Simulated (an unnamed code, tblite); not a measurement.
Cost and result up the ladder for W(C5H4Me)2H2 (C₁₂H₁₆W) (29 atoms). The state is a singlet with charge 0. Geometry: PBE-D4/def2-SVP.

Cartesian coordinates in Å:
```
W 0.4059 -0.1598 -0.0661
C -0.1891 -0.2374 2.2432
C -1.0700 0.6979 3.0165
C -0.6171 -1.4232 1.5477
C 0.5675 -2.0908 1.0456
C 1.7248 -1.2971 1.4047
C 1.2343 -0.1640 2.1424
H -0.6565 1.7247 3.0286
H -1.1593 0.3517 4.0690
H -2.0879 0.7434 2.5846
H -1.6489 -1.7881 1.4950
H 0.5879 -3.0613 0.5380
H 2.7770 -1.5463 1.2310
H 1.8510 0.6400 2.5600
C -0.4929 0.7792 -2.0677
C -1.4426 1.9295 -2.2204
C 0.9327 0.8505 -2.1297
C 1.4866 -0.4746 -2.0475
C 0.3659 -1.3856 -1.9333
C -0.8564 -0.6066 -1.9249
H -2.3852 1.7500 -1.6686
H -1.6952 2.0737 -3.2929
H -0.9992 2.8714 -1.8447
H 1.5101 1.7778 -2.2186
H 2.5454 -0.7370 -2.1440
H 0.4269 -2.4794 -1.9195
H -1.8815 -0.9934 -1.9070
H -0.7042 1.0906 0.3069
H 1.4702 1.1639 0.1716
```

The unnamed code on 2 threads of AMD EPYC 7R13 on a shared host and a share (18 GiB) of an NVIDIA H100 80GB HBM3. Times are rough, summed over both states, and most runs start from the orbitals of an earlier one. CAM-B3LYP-D4/def2-TZVP serves as the yardstick here, not as an exact answer. The other state is a doublet.

In the def2 sets W takes a core potential; there is no spin–orbit coupling. The xTB rows come from tblite. LC-ωPBE has ω = 0.4 bohr⁻¹. Single mean-field runs in def2-TZVP are fitted with def2-universal-jkfit.

Raw xTB energies of ions are shifted by several eV.

```csv
level,functions,wall time
GFN1-xTB,89,–
GFN2-xTB,73,–
revPBE-D4/def2-TZVP,508,7.8 s
LC-ωPBE/def2-TZVP,508,10 s
CAM-B3LYP-D4/def2-TZVP,508,10 s
PBE-D4/def2-TZVP,508,11 s
r2SCAN-D4/def2-TZVP (with forces),508,13 s
PBE0-D4/def2-TZVP (with forces),508,15 s
```

(1) Estimate what each level gives for the vertical IE (eV).

Answers

(1) 
```csv
level,vertical IE (eV),difference from CAM-B3LYP-D4/def2-TZVP (eV)
GFN1-xTB,12.18,6.10
GFN2-xTB,10.19,4.12
revPBE-D4/def2-TZVP,6.18,0.10
LC-ωPBE/def2-TZVP,6.00,-0.07
CAM-B3LYP-D4/def2-TZVP,6.08,0.00
PBE-D4/def2-TZVP,6.16,0.09
r2SCAN-D4/def2-TZVP (with forces),6.03,-0.05
PBE0-D4/def2-TZVP (with forces),6.05,-0.02
```
